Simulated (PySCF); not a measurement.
A series of related molecules.

All values: B3LYP/def2-SVPD (PySCF) at PBE0-D3(BJ)/def2-SVP geometries, gas phase, one conformer each. Core orbitals are frozen in the response; Δα² is half the sum of the squared differences of the principal polarisabilities. The calculation is non-relativistic, for germanium too.

Question: Rank by vertical ionisation energy (ΔSCF), lowest first.
A. `C[S][GeH2][O][SiH3]`
B. `C[S][GeH2][C]1=CC=CC=C1`
C. `[S]([GeH2][C]#CC)C`
D. `C[S][GeH3]`

Answer: B (8.53 eV), C (8.69 eV), D (8.95 eV), A (9.21 eV).

Question: Rank by polarisability anisotropy Δα, lowest first.
A. `[CH3:1][S:2][GeH2:3][O:4][SiH3:5]` with C1–S2–Ge3–O4 -70°, S2–Ge3–O4–Si5 -30°
B. `[CH3:1][S:2][GeH2:3][CH:4]([F:5])[F:6]` with C1–S2–Ge3–C4 -168°, S2–Ge3–C4–F5 72°
C. `[CH3:1][S:2][GeH2:3][C:4]([F:5])([F:6])[C:7]([F:8])([F:9])[F:10]` with C1–S2–Ge3–C4 68°, S2–Ge3–C4–F5 -42°
D. `[CH3:1][S:2][GeH2:3][c:4]1[cH:5][cH:6][cH:7][cH:8][cH:9]1` with C1–S2–Ge3–C4 -59°, S2–Ge3–C4–C5 149°
E. `[CH3:1][C:2]#[C:3][GeH2:4][S:5][CH3:6]` with C3–Ge4–S5–C6 54°

Answer: A (2.45 Å³), C (3.19 Å³), B (4.09 Å³), E (6.29 Å³), D (8.09 Å³).

Question: Rank by dipole moment, lowest first.
A. `[CH3:1][S:2][GeH2:3][c:4]1[cH:5][cH:6][cH:7][cH:8][cH:9]1` with C1–S2–Ge3–C4 -59°, S2–Ge3–C4–C5 149°
B. `[CH3:1][O:2][GeH2:3][S:4][CH3:5]` with C1–O2–Ge3–S4 -59°, O2–Ge3–S4–C5 -60°
C. `[CH3:1][S:2][GeH2:3][c:4]1[cH:5][cH:6][cH:7][o:8]1` with C1–S2–Ge3–C4 65°, S2–Ge3–C4–C5 20°
D. `[CH3:1][S:2][GeH2:3][O:4][SiH3:5]` with C1–S2–Ge3–O4 -70°, S2–Ge3–O4–Si5 -30°
E. `[CH3:1][S:2][GeH2:3][CH:4]([F:5])[F:6]` with C1–S2–Ge3–C4 -168°, S2–Ge3–C4–F5 72°
F. `C[S][GeH3]`

Answer: B (0.49 D), D (1.30 D), F (1.46 D), C (1.78 D), A (2.10 D), E (2.48 D).

All values together:

| SMILES | change | formula | μ (D) | HOMO (eV) | LUMO (eV) | α (Å³) | Δα (Å³) | electrons | α per electron (Å³) | ΔSCF removal energy (eV) |
| --- | --- | --- | --- | --- | --- | --- | --- | --- | --- | --- |
| C[S][GeH3] | parent | CH6GeS | 1.46 | -6.57 | -0.43 | 10.15 | 3.11 | 60 | 0.169 | 8.95 |
| C[S][GeH2][CH](F)F | H on Ge replaced by CHF2 | C2H6F2GeS | 2.48 | -6.82 | -0.61 | 12.04 | 4.09 | 84 | 0.143 | 9.14 |
| C[S][GeH2][O][SiH3] | H on Ge replaced by OSiH3 | CH8GeOSSi | 1.30 | -6.95 | -0.48 | 14.05 | 2.45 | 84 | 0.167 | 9.21 |
| CC#[C][GeH2][S]C | H on Ge replaced by propynyl | C4H8GeS | 2.53 | -6.50 | -0.54 | 15.32 | 6.29 | 80 | 0.192 | 8.69 |
| C[S][GeH2][c]1ccco1 | H on Ge replaced by 2-furyl | C5H8GeOS | 1.78 | -6.60 | -0.63 | 16.82 | 6.10 | 94 | 0.179 | 8.41 |
| C[S][GeH2][c]1ccccc1 | H on Ge replaced by Ph | C7H10GeS | 2.10 | -6.51 | -0.98 | 19.92 | 8.09 | 100 | 0.199 | 8.53 |
| C[S][GeH2][C](F)(F)C(F)(F)F | H on Ge replaced by C2F5 | C3H5F5GeS | 2.17 | -7.03 | -0.70 | 13.83 | 3.19 | 116 | 0.119 | 9.26 |
| C[O][GeH2][S]C | H on Ge replaced by OCH3 | C2H8GeOS | 0.49 | -6.80 | -0.25 | 12.27 | 2.39 | 76 | 0.161 | 9.11 |

Conformers: `[CH3:1][S:2][GeH2:3][CH:4]([F:5])[F:6]` with C1–S2–Ge3–C4 -168°, S2–Ge3–C4–F5 72°; `[CH3:1][S:2][GeH2:3][O:4][SiH3:5]` with C1–S2–Ge3–O4 -70°, S2–Ge3–O4–Si5 -30°; `[CH3:1][C:2]#[C:3][GeH2:4][S:5][CH3:6]` with C3–Ge4–S5–C6 54°; `[CH3:1][S:2][GeH2:3][c:4]1[cH:5][cH:6][cH:7][o:8]1` with C1–S2–Ge3–C4 65°, S2–Ge3–C4–C5 20°; `[CH3:1][S:2][GeH2:3][c:4]1[cH:5][cH:6][cH:7][cH:8][cH:9]1` with C1–S2–Ge3–C4 -59°, S2–Ge3–C4–C5 149°; `[CH3:1][S:2][GeH2:3][C:4]([F:5])([F:6])[C:7]([F:8])([F:9])[F:10]` with C1–S2–Ge3–C4 68°, S2–Ge3–C4–F5 -42°; `[CH3:1][O:2][GeH2:3][S:4][CH3:5]` with C1–O2–Ge3–S4 -59°, O2–Ge3–S4–C5 -60°.

Question: Give the shifts from the parent, `C[S][GeH3]`.

Answer: 
```
                     SMILES  change in μ (D)  change in HOMO (eV)  change in LUMO (eV)  change in mean α (Å³)  change in ionisation energy (eV)
         C[S][GeH2][CH](F)F            +1.02                -0.25                -0.18                  +1.89                             +0.19
        C[S][GeH2][O][SiH3]            -0.16                -0.38                -0.05                  +3.90                             +0.26
           CC#[C][GeH2][S]C            +1.07                +0.07                -0.11                  +5.17                             -0.26
        C[S][GeH2][c]1ccco1            +0.32                -0.03                -0.20                  +6.67                             -0.54
       C[S][GeH2][c]1ccccc1            +0.64                +0.06                -0.55                  +9.77                             -0.42
C[S][GeH2][C](F)(F)C(F)(F)F            +0.71                -0.46                -0.27                  +3.68                             +0.31
             C[O][GeH2][S]C            -0.97                -0.23                +0.18                  +2.12                             +0.16
```

Question: By how much does the ΔSCF value exceed −ε(HOMO) over the species that have both?

Answer: By 1.82 to 2.38 eV, 2.19 eV on average, over 8 species.

Run times: 8 timed runs behind this (TDDFT B3LYP/def2-SVPD; inputs of 9 to 19 atoms) took 30 s to 7.6 min of wall time each (median 2.8 min), on one thread of various Arm Neoverse processors. The hosts were shared, so the times are rough.
